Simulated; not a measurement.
Spin polarisation of the 5f7 shell in neutral curium. Start: [Rn] 5f(up 3.5, down 3.5) 6d(up 0.5, down 0.5) 7s2; electrons of 5f are moved from spin down to spin up, other shells keep equal spins. All-electron calculation, scalar-relativistic Kohn-Sham, BLYP, spin-polarised, spherical densities, finite nucleus; Fermi nuclear charge, rms radius of each element as measured or else 0.836 A^(1/3) + 0.57 fm. Program: a radial shooting solver on a logarithmic mesh with Libxc functionals.

moment (Bohr magnetons)  E - E(0) (eV)  e(5f up) (eV)  e(5f down) (eV)  6d down minus up (eV)  7s down minus up (eV)  6p down minus up (eV)
0                                0.000         -6.566           -6.566                  0.000                  0.000                  0.000
1                               -0.140         -6.836           -6.277                  0.105                  0.046                  0.377
2                               -0.559         -7.087           -5.969                  0.209                  0.093                  0.753
3                               -1.257         -7.317           -5.644                  0.313                  0.139                  1.127
4                               -2.232         -7.525           -5.302                  0.416                  0.186                  1.499
5                               -3.480         -7.710           -4.942                  0.519                  0.233                  1.869
6                               -4.999         -7.871           -4.565                  0.621                  0.281                  2.234
7                               -6.786         -8.005           -4.170                  0.721                  0.329                  2.596

At moment 7 the spin-polarisation energy is -6.786 eV and the 5f exchange splitting 3.835 eV, that is 0.548 eV per Bohr magneton; E = -I m^2/4 would give I = 0.554 eV.

Timing: 8 timed runs behind this took 0.41 to 0.42 s of wall time each (median 0.41 s), on one thread (processor not recorded).
